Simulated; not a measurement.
Computed with an electronic-structure code on PBE0-D4/def2-TZVP structures; ΔE is electronic, products minus reactants. CBS: MP2 limit from def2 TZ/QZ plus the TZ coupled-cluster correction, frozen cores. DFT in def2-TZVPP. B3LYP here is the variant with VWN-RPA as its local correlation; programs differ in this. No spin–orbit coupling; open shells (•) take unrestricted orbitals. For Se outer-core shells are correlated without core-valence functions, which leaves a few kJ/mol of doubt a bond. Scalar relativity is left out up to krypton. Each species was taken in one conformer, which may not be the lowest.

Consider the homolysis of the O–Si bond: `FCO[SiH2][SeH]` → `[O]CF`• + `[SiH2][SeH]`•.

```
             level  ΔE (eV)  difference from CCSD(T)/CBS
            PBE-D4     4.45                        -0.61
         r2SCAN-D4     4.50                        -0.56
           PBE0-D4     4.60                        -0.46
          B3LYP-D4     4.61                        -0.45
           ωB97X-V     4.85                        -0.21
           ωB97M-V     4.91                        -0.15
            B2PLYP     4.77                        -0.29
               PBE     4.36                        -0.70
            r2SCAN     4.48                        -0.58
              PBE0     4.51                        -0.55
             B3LYP     4.46                        -0.60
     HF/def2-TZVPP     3.71                        -1.35
    MP2/def2-TZVPP     5.33                         0.27
SCS-MP2/def2-TZVPP     5.23                         0.17
   CCSD/def2-TZVPP     4.82                        -0.24
CCSD(T)/def2-TZVPP     4.90                        -0.16
     HF/def2-QZVPP     3.72                        -1.34
    MP2/def2-QZVPP     5.43                         0.37
SCS-MP2/def2-QZVPP     5.33                         0.27
      HF/CBS(def2)     3.72                        -1.34
     MP2/CBS(def2)     5.50                         0.44
    CCSD/CBS(def2)     4.99                        -0.07
       CCSD(T)/CBS     5.06                            0
```

Largest T1 diagnostic among the species: 0.021.

From PBE to PBE0 (25 % exact exchange), in def2-TZVPP and without D4, ΔE moves by +0.16 eV. In def2-TZVPP, CCSD(T) changes the Hartree–Fock value by +1.19 eV (the triples alone add +0.08 eV) and MP2 changes it by +1.63 eV; breaking electron pairs costs correlation energy, which Hartree–Fock lacks.

CCSD(T)/CBS has its own doubt, a few kJ/mol and more with outer-core shells, so smaller differences from it don't rank the levels.

Wall times of runs on species here (5 to 10 atoms): PBE0-D4/def2-TZVPP single point (3 runs), 1.6 to 2.8 s each on 2 to 4 threads; PBE-D4/def2-TZVPP single point (3 runs), 1.2 to 2.6 s each on 2 to 4 threads; B97M-V/def2-TZVPP single point (2 runs), 3.7 to 4 s each on 2 threads; wB97M-V/def2-TZVPP single point (3 runs), 6 to 9.6 s each on 2 to 4 threads; MP2/def2-QZVPP single point (3 runs), 7 to 20 s each on 2 to 4 threads; PBE0-D4/def2-TZVP vibrational analysis (2 runs), 21 to 32 s each on 2 threads. They ran on AMD EPYC 7R13 or Intel Xeon at 2.6 GHz (where recorded). Some hosts were shared with other jobs. The program was a development build.
